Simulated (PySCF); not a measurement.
## Ions at one geometry of Ra(NC)2

PySCF 2.14.0, RKS PBE0, Ra CRENBL with ECP78, N def2-SVP, C def2-SVP; non-relativistic Hamiltonian with scalar-relativistic core potentials where named; density fitting; no spin-orbit coupling; singlets restricted, open shells unrestricted. The geometry is relaxed for charge 0, singlet, vacuum:

```xyz
5

Ra    0.0000    0.0000   -0.4049
N     2.2126    0.0000    0.9032
C     3.3022    0.0000    1.3597
N    -2.2126    0.0000    0.9032
C    -3.3022    0.0000    1.3597
```

Energies count from the relaxed state; an electron taken off or put on is at rest in vacuum. Charges and spins are Mulliken's.

| state | energy (eV) | spin squared | charge on Ra1 (e) | spin on Ra1 (e) | dipole about the centre of mass (D) |
| --- | --- | --- | --- | --- | --- |
| charge 0, singlet, vacuum | 0.00 | 0.00 | 1.27 | 0.00 | 10.10 |
| charge +1, doublet, vacuum | 8.89 | 0.76 | 1.56 | 0.01 | 4.32 |

What does the state charge -1, doublet, vacuum give?

energy (eV) -1.35, spin squared 0.75, charge on Ra1 (e) 0.35, spin on Ra1 (e) 1.00, dipole about the centre of mass (D) 3.03.

With an electron taken off (doublet) the charges change, summed by element, by Ra +0.29 e, N +0.16 e, C +0.55 e. The vertical ionisation energy is 8.89 eV, against −ε(HOMO) = 7.08 eV of the relaxed state. The level lies 1.8 eV too high, as is usual for semilocal functionals and global hybrids, which keep a self-interaction error.

With an electron put on (doublet) the charges change, summed by element, by Ra -0.93 e, N +0.07 e, C -0.14 e. The vertical electron affinity is 1.35 eV, against −ε(LUMO) = 2.39 eV of the relaxed state. The basis has no diffuse functions, which an added electron needs.

Open shells may have lower solutions than those found.

Time and hardware: 4 timed runs behind this (inputs of 5 atoms) took 1.6 to 18 s of wall time each, on 2 threads of Arm Neoverse V1. The hosts were shared, so the times are rough.
